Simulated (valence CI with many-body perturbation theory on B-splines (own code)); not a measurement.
# Hyperfine factors and g values of Sg41+

Calculated by configuration interaction combined with many-body perturbation theory (CI+MBPT): five valence electrons over a frozen Dirac-Fock core [Kr] 4d10 4f14, radial functions for each j: 9 s, 9 p, 8 d, 6 f, 3 g, 1 h, with the one-electron correlation potential Σ1, the two-electron term Σ2, the three-electron term Σ3, Breit, model QED; selected CI, second order for the rest (own B-spline code, finite nucleus).

The last digits are not significant, and no measured levels were compared; by estimate large intervals hold to a few tenths of a per cent, small ones and those within an open d or f shell to about a per cent. The list stops below the first excitations out of the core. The start configuration was taken from a lighter ion of the sequence.

A/g_I is the dipole constant over the nuclear g factor μ/I (μ in nuclear magnetons, uniformly magnetised nucleus), B/Q the quadrupole constant per barn. Both hold the static response of the core; the bare values leave it out. Large factors of s and p1/2 electrons are usually good to 5 to 10 %; those of open d and f shells near neutrality can be off by tens of per cent, and small factors of p3/2, d and f electrons come from cancelling terms and can be off by a factor of two or in sign, in half-filled shells by more. B is blank for J = 1/2, where it vanishes, and for nearly pure S terms. Energies count from the lowest level.

Levels are named by their leading jj configuration (3d3/2^4 stands for four electrons in 3d with j = 3/2), which in mixed levels can hold well under half, so a name can repeat and another be missing.

```
                     Level  E (eV)      g  A/g_I (MHz)  A/g_I bare  B/Q (MHz/b)  B/Q bare
(5s^2 5p1/2^2 5p3/2) J=3/2    0.00  1.342        59800       55000       143000    137000
(5s^2 5p1/2^2 5d3/2) J=3/2  149.68  0.789        31700       30100        26300     23800
(5s^2 5p1/2 5p3/2^2) J=3/2  178.20  1.463      -224000     -219000        10300      9920
(5s^2 5p1/2 5p3/2^2) J=5/2  182.30  1.196       345000      332000          317       350
(5s^2 5p1/2^2 5d5/2) J=5/2  187.00  1.201        12100       11400        16800     14300
(5s^2 5p1/2 5p3/2^2) J=1/2  187.85  0.659      1490000     1430000                       
(5s 5p1/2^2 5p3/2^2) J=5/2  276.90  1.470       800000      769000        28600     27500
(5s 5p1/2^2 5p3/2^2) J=1/2  288.87  2.041      3730000     3600000                       
(5s 5p1/2^2 5p3/2^2) J=3/2  289.79  1.186      -662000     -642000       -20700    -20000
```

Timing: the run behind this took 1.7 min (wall time) on one thread of Intel Xeon 6975P-C (Granite Rapids). The host was shared, so the time is rough.
